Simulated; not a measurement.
Te XXXVI, configuration [Ne] 3s2 3p5.

Method: scalar-relativistic Kohn-Sham, BLYP, spin-polarised, spherical densities, finite nucleus; open shells are filled with parallel spins first (spin-orbit coupling, left out, can overturn this in heavy ions); Fermi nuclear charge, rms radius 4.7423 fm; computed with a radial shooting solver on a logarithmic mesh with Libxc functionals.

Energy parts (eV):
total: -158511.500
kinetic: 167239.574
electron-nucleus: -347157.388
Hartree: 24456.106
exchange-correlation: -3049.791

Orbitals (lengths in bohr, moments of r in powers of bohr; <r^-3> diverges for s and p1/2; r(max) is where P^2 peaks; r(90%) holds 90 % of the orbital's charge):
1s up: occ. 1; eigenvalue (eV) -33560.21; r(90%) 0.0500; r(max) 0.01794; <1/r> 55.57
1s down: occ. 1; eigenvalue (eV) -33558.01; r(90%) 0.0500; r(max) 0.01794; <1/r> 55.57
2s up: occ. 1; eigenvalue (eV) -6723.814; r(90%) 0.183; r(max) 0.1009; <1/r> 12.86
2s down: occ. 1; eigenvalue (eV) -6722.283; r(90%) 0.183; r(max) 0.1009; <1/r> 12.86
2p up: occ. 3; eigenvalue (eV) -6243.642; <r^-3> 5500; r(90%) 0.168; r(max) 0.08079; <1/r> 12.30
2p down: occ. 3; eigenvalue (eV) -6241.409; <r^-3> 5499; r(90%) 0.168; r(max) 0.08082; <1/r> 12.30
3s up: occ. 1; eigenvalue (eV) -2530.066; r(90%) 0.424; r(max) 0.2753; <1/r> 5.101
3s down: occ. 1; eigenvalue (eV) -2523.804; r(90%) 0.425; r(max) 0.2754; <1/r> 5.097
3p up: occ. 3; eigenvalue (eV) -2378.184; <r^-3> 1340; r(90%) 0.421; r(max) 0.2656; <1/r> 4.905
3p down: occ. 2; eigenvalue (eV) -2371.877; <r^-3> 1339; r(90%) 0.421; r(max) 0.2656; <1/r> 4.903
3d up: occ. 0; eigenvalue (eV) -2190.790; <r^-3> 196.9; r(90%) 0.385; r(max) 0.2125; <1/r> 4.693
3d down: occ. 0; eigenvalue (eV) -2185.501; <r^-3> 197.4; r(90%) 0.385; r(max) 0.2121; <1/r> 4.696
4s up: occ. 0; eigenvalue (eV) -1309.335; r(90%) 0.792; r(max) 0.5605; <1/r> 2.622
4s down: occ. 0; eigenvalue (eV) -1306.862; r(90%) 0.793; r(max) 0.5611; <1/r> 2.617
4p up: occ. 0; eigenvalue (eV) -1247.887; <r^-3> 483.8; r(90%) 0.800; r(max) 0.5618; <1/r> 2.537
4p down: occ. 0; eigenvalue (eV) -1245.472; <r^-3> 482.4; r(90%) 0.802; r(max) 0.5625; <1/r> 2.532
4f up: occ. 0; eigenvalue (eV) -1112.427; <r^-3> 20.92; r(90%) 0.704; r(max) 0.4207; <1/r> 2.365
4f down: occ. 0; eigenvalue (eV) -1108.591; <r^-3> 20.75; r(90%) 0.706; r(max) 0.4221; <1/r> 2.358

The highest occupied level is 3p down at -2371.9 eV. For comparison, the ionisation energy in NIST's Atomic Spectra Database is 2386 eV (theoretical). In exact Kohn-Sham theory the highest level is minus the ionisation energy, but local and semilocal functionals leave it too shallow, through self-interaction and a potential that decays too fast; potentials with the right tail come closer. The electron density at the nucleus is 2.357e+05 e/bohr^3 (large components only). Spin moment in Bohr magnetons: 1.

Time and hardware: the calculation behind this needed 0.19 s of wall time on one thread (processor not recorded).
